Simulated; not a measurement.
Effect of the nuclear size on neutral moscovium, [Rn] 5f14 6d10 7s2 7p3. Method: Dirac Kohn-Sham, PBE, spin-unpolarised, spherical densities, finite nucleus; open shells are shared between the two j in proportion to 2j + 1; Fermi nuclear charge, rms radius 6.1 fm; computed with a radial shooting solver on a logarithmic mesh with Libxc functionals. The rms radius is varied about that value; shifts are against it.

rms radius (fm),total energy shift (eV),density at nucleus (e/bohr^3),1s1/2 shift (meV),2s1/2 shift (meV),6s1/2 shift (meV),6p1/2 shift (meV),7s1/2 shift (meV),7p1/2 shift (meV),7p3/2 shift (meV)
5.481,-708,5.133e+07,-248000,-54900,-297,-47.9,-42.7,-3.30,2.06
5.5543,-625,5.065e+07,-218000,-48400,-262,-42.2,-37.7,-2.92,1.82
6.1036,0,4.61e+07,0.000,0.000,0.000,0.000,0.000,0.000,0.000
6.6285,598,4.245e+07,209000,46200,250,40.6,35.9,2.81,-1.75
6.8604,862,4.102e+07,301000,66600,360,58.6,51.8,4.06,-2.52

Slopes of the eigenvalues against <r^2> in GHz/fm^2, as finite differences over the two radii next to the reference (eigenvalue slopes, not the field-shift constants of lines): 1s1/2 7900000, 2s1/2 1750000, 6s1/2 9450, 6p1/2 1530, 7s1/2 1360, 7p1/2 106, 7p3/2 -66.0.

Cost: 5 timed runs behind this needed 0.23 s of wall time each, on one thread (processor not recorded).
